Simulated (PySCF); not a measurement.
# What settings do to a single point of [Nd(Cp)2]+

The sound run of [Nd(Cp)2]+ (singlet in the valence; each metal's 4f electrons, 3 of them, lie in its core potential, out of spins and levels) uses PySCF 2.14.0, RKS TPSS, Nd lcecp-1-SVP with ECP49, C def2-SVP, H def2-SVP; non-relativistic Hamiltonian with scalar-relativistic core potentials where named; density fitting; no spin-orbit coupling, grid (50, 194), threshold 1e-8 Eh and 55 cycles, at the relaxed geometry:

```xyz
21

Nd   -0.8215    0.1370   -0.0003
C     0.1779    1.1834    2.2691
C    -0.8781    0.3279    2.7073
C    -0.5004   -1.0161    2.4188
C     0.7826   -0.9936    1.7942
C     1.2045    0.3699    1.7071
H     0.2165    2.2704    2.3902
H    -1.7875    0.6432    3.2275
H    -1.0739   -1.9128    2.6732
H     1.3718   -1.8672    1.5033
H     2.1694    0.7208    1.3345
C     0.1377   -1.2386   -2.0893
C    -0.8900   -0.4193   -2.6521
C    -0.4690    0.9378   -2.5606
C     0.8168    0.9621   -1.9370
C     1.1958   -0.3859   -1.6586
H     0.1424   -2.3320   -2.0546
H    -1.8120   -0.7761   -3.1207
H    -1.0132    1.8064   -2.9437
H     1.4358    1.8484   -1.7719
H     2.1497   -0.7104   -1.2366
```

There Nd1 has a Mulliken charge of 0.94 e and the dipole about the centre of mass is 2.93 D. Each run below changes one thing and starts from free metal ions and neutral atoms unless it says otherwise; with 55 cycles, smearing, a level shift and second-order steps follow where DIIS fails, and their cycles count. Energy shifts count from the sound run. On f atoms grids over 110 angular points are at least (60, 302).

```tsv
change	outcome	cycles	energy shift (eV)	largest force component (eV/Å)	charge on Nd1 (e)	dipole about the centre of mass (D)
spin (2S) set to 8, limit 77 cycles	not converged	77	–	–	–	–
grid (30, 86)	converged	11	0.11	0.19	0.93	2.93
start from a density of up to 30 smeared cycles (not counted)	converged	9	0.0000	0.02	0.94	2.93
cycle limit 5	not converged	5	–	–	–	–
```

How does the run with this change end: all coordinates × 1.05?

outcome converged, cycles 11, energy shift (eV) 1.66, largest force component (eV/Å) 1.66, charge on Nd1 (e) 1.03, dipole about the centre of mass (D) 3.10.

Forces carry noise of the integration grid, about 0.01 to 0.03 eV/Å.

No frequency check is given that shows the relaxed geometry to be a minimum. An lcecp potential fixes the number of 4f electrons, so in runs with it no electron can move into or out of that shell.

Time and hardware: 6 of the runs behind this (PySCF; inputs of 21 atoms; 1 unconverged or failed) lasted 10 s to 7.3 min of wall time each (median 27 s), on 4 threads of Arm Neoverse V1. The hosts were shared with other jobs, which can slow a run.
